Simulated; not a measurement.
`[CH3][SnH2][Zn][F]` + H₂Se → `[CH3][SnH2][SeH]` + `[F][ZnH]` at 400 K and 1 bar (cleavage of the Sn–Zn bond).

Isolated molecules relaxed with PBE0-D4/def2-TZVP; ΔE leaves out vibrations. CCSD(T)/CBS adds triple-zeta CCSD(T) − MP2 to the extrapolated MP2 energy (def2 sets, frozen cores). Elements past krypton have def2 core potentials. For Se, Sn outer-core shells are correlated without core-valence functions, which leaves a few kJ/mol of doubt a bond. Scalar relativity is left out up to krypton. One conformer a species, not always the lowest.

```
             species  CCSD(T)/CBS energy (Eh)  H − E (kJ/mol)  S (J/(mol·K))
`[CH3][SnH2][Zn][F]`              -2133.30421           171.4          414.2
                H₂Se              -2401.89790            49.4          229.5
  `[CH3][SnH2][SeH]`              -2656.41290           182.9          391.7
          `[F][ZnH]`              -1878.79355            36.6          246.9
```

H − E and S are ideal-gas, rigid-rotor, harmonic terms from PBE0-D4/def2-TZVP, for one conformer and one mirror image of each species. 1 Eh = 2625.50 kJ/mol, R = 8.31446 J/(mol·K).

Q: By hand: ΔE, ΔH, ΔS and ΔG.

A: ΔE = (-2656.41290) + (-1878.79355) − (-2133.30421) − (-2401.89790) = -0.00434 Eh = -11.4 kJ/mol. Δ(H − E) = 182.9 + 36.6 − 171.4 − 49.4 = -1.3, so ΔH = -12.7 kJ/mol. ΔS = 391.7 + 246.9 − 414.2 − 229.5 = -5.1 J/(mol·K). ΔG = -12.7 − 400 × (-5.1)/1000 = -10.7 kJ/mol.

Q: By hand: the equilibrium constant, and the temperature at which ΔG would vanish if ΔH and ΔS stayed fixed.

A: log₁₀ K = −ΔG/(RT ln 10) = 1.4. ΔG = 0 at ΔH/ΔS = 2490 K, though so small a ΔS makes that figure unsure.

The number of gas molecules stays the same, so ΔS is small and ΔH decides. A doubt of 5 kJ/mol in ΔE shifts log₁₀ K by 0.7 here. Other conformers and mirror images would add mixing entropy, several J/(mol·K) or more a flexible species. These are equilibria of isolated gas molecules and say nothing of rates. Largest T1 diagnostic: 0.018 (customary marks: 0.02 for closed shells, 0.045 for open ones).

Wall times of runs on species here (3 to 9 atoms): PBE0-D4/def2-TZVP relaxation (4 runs), 3.7 to 33 s each; PBE0-D4/def2-TZVP vibrational analysis (4 runs), 4.5 s to 2.1 min each. They ran on 2 to 4 threads of AMD EPYC 7R13 or Intel Xeon Platinum 8488C (where recorded). Some hosts were shared, so the times are rough. The program was a development build.
